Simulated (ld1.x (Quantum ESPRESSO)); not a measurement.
vanadium (V): excitation energies, all-electron against ultrasoft

```
Element                 : V (Z = 23)
Generator               : ld1.x (Quantum ESPRESSO) 7.5
Type                    : ultrasoft
Functional              : PBEsol
Relativity              : fully relativistic
Frozen core             : [Ne]
Valence charge          : 13
Reference configuration : 3s2 3p6 3d3 4s1.75 4p0 (charge +0.25)
Partial waves           : 3s (bound): rcut 1.25, rcutus 1.45 bohr; 4s (bound): rcut 1.25, rcutus 1.45 bohr; 3p (bound): rcut 1.70, rcutus 2.05 bohr; 4p (bound, empty): rcut 1.70, rcutus 2.05 bohr; 3d (bound): rcut 1.65, rcutus 1.80 bohr; 3d channel at 0.7 Ry: rcut 1.65, rcutus 1.80 bohr
Local potential         : all-electron potential smoothed inside 1.30 bohr (lloc = -1)
Core correction         : none
Augmentation charge     : PSQ, inside the norm-conserving radii
```

Open shells are filled in proportion to 2j + 1 (rel_dist='average').

Energies are relative to the spin-unpolarised reference configuration 3s2 3p6 3d3 4s1.75 4p0; without spin polarisation the order of configurations can differ from experiment.

Its overlap operator is not positive definite in a basis up to 400 Ry (lowest eigenvalue p1/2 -3.93, p3/2 -3.60), so the file is unfit for use: the generalised eigenproblem breaks down once the basis is large enough, and its test numbers describe a broken file.

```json
{"valence configuration": "3s2 3p6 3d3 4s2 4p0", "charge": "0", "ΔE all-electron (eV)": "-1.362", "error AE − PS (meV)": "-0.2"}
{"valence configuration": "3s2 3p6 3d3 4s1 4p0", "charge": "+1", "ΔE all-electron (eV)": "6.388", "error AE − PS (meV)": "-1.7"}
{"valence configuration": "3s2 3p6 3d3 4s0 4p0", "charge": "+2", "ΔE all-electron (eV)": "20.591", "error AE − PS (meV)": "-7.4"}
{"valence configuration": "3s2 3p6 3d2 4s2 4p1", "charge": "0", "ΔE all-electron (eV)": "4.440", "error AE − PS (meV)": "-528"}
{"valence configuration": "3s2 3p6 3d3 4s1 4p1", "charge": "0", "ΔE all-electron (eV)": "2.006", "error AE − PS (meV)": "-8.2"}
{"valence configuration": "3s2 3p6 3d3 4s0 4p1", "charge": "+1", "ΔE all-electron (eV)": "10.502", "error AE − PS (meV)": "+11"}
{"valence configuration": "3s2 3p6 3d3 4s0 4p2", "charge": "0", "ΔE all-electron (eV)": "5.516", "error AE − PS (meV)": "-28"}
```

The ghost test of this file was not conclusive.

Cost: the run behind this took 4.2 s of wall time on one thread (processor not recorded).
